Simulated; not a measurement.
Kinetic energies: the exact non-interacting value of the Kohn-Sham orbitals and orbital-free approximations, as 100 (|E| - |E exact|)/|E exact|, negative where the magnitude is too small. Species: Ru26+ [Ar]; Am+ [Rn] 5f7 7s1. All-electron calculation, non-relativistic Kohn-Sham, exchange-only B88, spin-polarised, spherical densities, point nucleus. Program: a radial shooting solver on a logarithmic mesh with Libxc functionals. Every spin shell is full or empty, so the densities are truly spherical. Functionals are evaluated on that one density, not self-consistently.

functional,Ru26+,Am+
exact (hartree),3997.83,27696.0
Thomas-Fermi,-6.72,-4.35
TF + vW,+42.55,+29.06
TF + vW/9,-1.24,-0.64
TF + vW/5,+3.14,+2.33
APBEK,-0.43,+0.06
revAPBEK,-0.18,+0.19
Thakkar,-0.95,-0.81
Pearson,-1.72,-0.77
PG1,+18.23,+11.62
DePristo-Kress,-0.56,-0.19
Ernzerhof,-0.79,-0.45

Run times: of two timed runs behind this, the shorter needed 0.18 s of wall time and the longer 0.51 s, on one thread (processor not recorded).
